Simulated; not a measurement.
Reaction (formal exchange of groups at a Zn–H bond): `C[S][ZnH]` + `CC(O)Cl` → `C[S][Zn][OH]` + `CCCl`

Isolated molecules relaxed with PBE0-D4/def2-TZVP; ΔE leaves out vibrations. CCSD(T)/CBS is the MP2 limit (def2-TZVPP, def2-QZVPP) plus CCSD(T) − MP2 in def2-TZVPP, frozen cores. Functionals use def2-TZVPP. Scalar relativity is left out up to krypton. One conformer a species, not always the lowest.

CCSD(T)/CBS gives -107.6 kJ/mol.

Task: Another level gave -101.5 kJ/mol. Which?
A. B2PLYP/def2-TZVPP
B. PBE-D4/def2-TZVPP
C. SCS-MP2/def2-TZVPP
D. ωB97X-V/def2-TZVPP

Result: A. B2PLYP -101.5, ωB97X-V -92.8, SCS-MP2/def2-TZVPP -105.9, PBE-D4 -87.4 kJ/mol.

Largest T1 diagnostic among the species: 0.015.

The D4 term adds +3.3 kJ/mol with B3LYP and +1.6 kJ/mol with PBE0; it sums over pairs of atoms, weighted by their polarisabilities, and B3LYP, whose exchange is more repulsive, gets the larger term.

B3LYP here is the variant with VWN-RPA as its local correlation; programs differ in this.

CCSD(T)/CBS has its own doubt, a few kJ/mol, so smaller differences from it don't rank the levels.

Wall times of runs on species here (7 to 9 atoms): PBE-D4/def2-TZVPP single point (4 runs), 1.2 to 4.7 s each on 2 to 4 threads; CCSD(T)/def2-TZVPP single point (2 runs), 26 s to 2.5 min each on 2 threads. They ran on various Arm Neoverse and Intel Xeon processors. The hosts were shared, and the program was a development build.
